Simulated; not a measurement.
A nucleus of charge 104.5 with 103 electrons, 103 electrons, occupied as [Rn] 5f14 6d1 7s2.

Calculated with a radial shooting solver on a logarithmic mesh with Libxc functionals: scalar-relativistic Kohn-Sham, LDA (Slater exchange, Perdew-Wang correlation), spin-polarised, spherical densities, point nucleus; open shells are filled with parallel spins first (spin-orbit coupling, left out, can overturn this in heavy ions).

Energy parts (hartree):
total: -39000.5623
kinetic: 49366.1948
electron-nucleus: -101928.5616
Hartree: 14141.7873
exchange-correlation: -579.9828

Orbitals (lengths in bohr, moments of r in powers of bohr; <r^-3> diverges for s and p1/2):
| orbital | occ. | eigenvalue (hartree) | <r^-3> | <r^2> | <1/r> |
|---|---|---|---|---|---|
| 1s down | 1 | -5888.397 | - | 0.0001771 | 160.0 |
| 1s up | 1 | -5888.397 | - | 0.0001771 | 160.0 |
| 2s up | 1 | -1160.056 | - | 0.002602 | 37.69 |
| 2s down | 1 | -1160.055 | - | 0.002602 | 37.69 |
| 2p up | 3 | -908.1288 | 83600 | 0.002547 | 28.53 |
| 2p down | 3 | -908.1282 | 83600 | 0.002547 | 28.53 |
| 3s up | 1 | -304.7163 | - | 0.01680 | 13.62 |
| 3s down | 1 | -304.7161 | - | 0.01680 | 13.62 |
| 3p up | 3 | -236.8336 | 21350 | 0.01926 | 11.12 |
| 3p down | 3 | -236.8334 | 21350 | 0.01926 | 11.12 |
| 3d up | 5 | -190.1444 | 2064 | 0.01626 | 10.13 |
| 3d down | 5 | -190.1440 | 2064 | 0.01626 | 10.13 |
| 4s up | 1 | -83.64182 | - | 0.07567 | 5.962 |
| 4s down | 1 | -83.64129 | - | 0.07567 | 5.962 |
| 4p up | 3 | -61.64460 | 5997 | 0.09268 | 4.998 |
| 4p down | 3 | -61.64409 | 5997 | 0.09268 | 4.998 |
| 4d up | 5 | -43.86269 | 540.8 | 0.09995 | 4.497 |
| 4d down | 5 | -43.86210 | 540.8 | 0.09995 | 4.497 |
| 4f up | 7 | -26.39810 | 126.0 | 0.09260 | 4.154 |
| 4f down | 7 | -26.39756 | 126.0 | 0.09260 | 4.154 |
| 5s up | 1 | -20.34937 | - | 0.3010 | 2.791 |
| 5s down | 1 | -20.34825 | - | 0.3010 | 2.791 |
| 5p up | 3 | -13.18066 | 1619 | 0.3967 | 2.327 |
| 5p down | 3 | -13.17965 | 1619 | 0.3967 | 2.327 |
| 5d up | 5 | -6.94219 | 124.4 | 0.5271 | 1.964 |
| 5d down | 5 | -6.94100 | 124.4 | 0.5270 | 1.964 |
| 6s up | 1 | -3.49685 | - | 1.404 | 1.195 |
| 6s down | 1 | -3.48938 | - | 1.400 | 1.197 |
| 6p up | 3 | -1.80421 | 257.2 | 2.290 | 0.9088 |
| 6p down | 3 | -1.78988 | 259.2 | 2.279 | 0.9114 |
| 5f up | 7 | -1.26041 | 17.22 | 1.011 | 1.437 |
| 5f down | 7 | -1.25613 | 17.28 | 1.005 | 1.439 |
| 7s up | 1 | -0.63903 | - | 8.934 | 0.4441 |
| 7s down | 1 | -0.62125 | - | 9.092 | 0.4401 |
| 6d up | 1 | -0.54869 | 8.854 | 5.839 | 0.5647 |
| 6d down | 0 | -0.52882 | 8.842 | 5.922 | 0.5631 |

The highest occupied level is 6d up at -14.931 eV. The density falls to 0.001 e/bohr^3 at r = 4.36 bohr. Summed over all electrons, <r^2> = 66.08 bohr^2, which gives a Langevin (diamagnetic) susceptibility term of -52.3 x 10^-6 cm^3/mol.

The calculation behind this took 0.44 s of wall time on one thread (processor not recorded).
